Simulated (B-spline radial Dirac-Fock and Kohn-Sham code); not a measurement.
**Photoelectron lines of Th at 4630 eV**

System: the Th atom, configuration 1s2 2s2 2p6 3s2 3p6 3d10 4s2 4p6 4d10 4f14 5s2 5p6 5d10 5f1 6s2 6p6 6d1 7s2 (not the ground configuration).

The run's input, task.json:

```json
{"items": [{
  "Z": 90,
  "q": 0,
  "cfg": [[1, 0, 2], [2, 0, 2], [2, 1, 6], [3, 0, 2], [3, 1, 6], [3, 2, 10], [4, 0, 2], [4, 1, 6], [4, 2, 10], [4, 3, 14], [5, 0, 2], [5, 1, 6], [5, 2, 10], [5, 3, 1], [6, 0, 2], [6, 1, 6], [6, 2, 1], [7, 0, 2]],
  "A": 232,
  "rrms": 5.7848,
  "do": ["binding", "quiet", "photo", "scan"],
  "hv": [21.22, 37.9, 80, 119.0, 400, 800, 1620.0, 4610.0, 4630.0, 6000, 9500.0, 15000, 21400.0, 30700.0, 59318.2, 80000]
}]}
```

Command: `python xray_run.py task.json out`

Calculated with a radial finite-basis atomic code, using Dirac-Hartree-Slater photoionisation with all multipoles and Dirac-Fock thresholds. The asymmetry parameter β is from the dipole term alone. Kinetic energies are from the vacuum level. Open shells are spread statistically over j, without multiplet splitting.

The last column is dσ/dΩ = σ/(4π) · [1 + β P₂(cos θ)] at θ = 0° from the polarisation vector of linearly polarised light.

```tsv
subshell	electrons	binding (eV)	kinetic (eV)	σ (kb)	β	dσ/dΩ (kb/sr)
3p3/2	4	4056.9	573.1	62.5	1.02	10.1
3d3/2	4	3496.3	1133.7	95.4	0.91	14.5
3d5/2	6	3337.7	1292.3	130	1.06	21.2
4s	2	1339.6	3290.4	5.90	1.81	1.32
4p1/2	2	1180.8	3449.2	7.59	1.67	1.61
4p3/2	4	977.0	3653.0	17.0	1.67	3.60
4d3/2	4	722.3	3907.7	16.8	1.39	3.19
4d5/2	6	684.6	3945.4	22.6	1.36	4.25
4f5/2	6	348.2	4281.8	6.55	1.02	1.06
4f7/2	8	338.9	4291.1	8.08	0.99	1.28
5s	2	301.9	4328.1	1.58	1.82	0.355
5p1/2	2	239.3	4390.7	1.85	1.72	0.401
5p3/2	4	193.2	4436.8	3.91	1.72	0.846
5d3/2	4	98.69	4531.3	3.00	1.44	0.582
5d5/2	6	91.89	4538.1	4.01	1.38	0.759
5f5/2	0.43	3.91	4626.1	0.0365	1.03	0.00588
5f7/2	0.57	3.46	4626.5	0.0437	0.99	0.00693
6s	2	50.66	4579.3	0.327	1.83	0.0735
6p1/2	2	30.97	4599.0	0.326	1.73	0.0709
6p3/2	4	23.25	4606.7	0.635	1.73	0.138
6d3/2	0.4	4.56	4625.4	0.0223	1.45	0.00433
6d5/2	0.6	4.34	4625.7	0.0273	1.38	0.00517
7s	2	5.05	4625.0	0.0349	1.83	0.00785
```

Branching ratios of the spin-orbit partners (statistical value in brackets): 3d 1.36 (1.50), 4p 2.24 (2.00), 4d 1.35 (1.50), 4f 1.23 (1.33), 5p 2.11 (2.00), 5d 1.34 (1.50), 5f 1.20 (1.33), 6p 1.95 (2.00), 6d 1.22 (1.50).
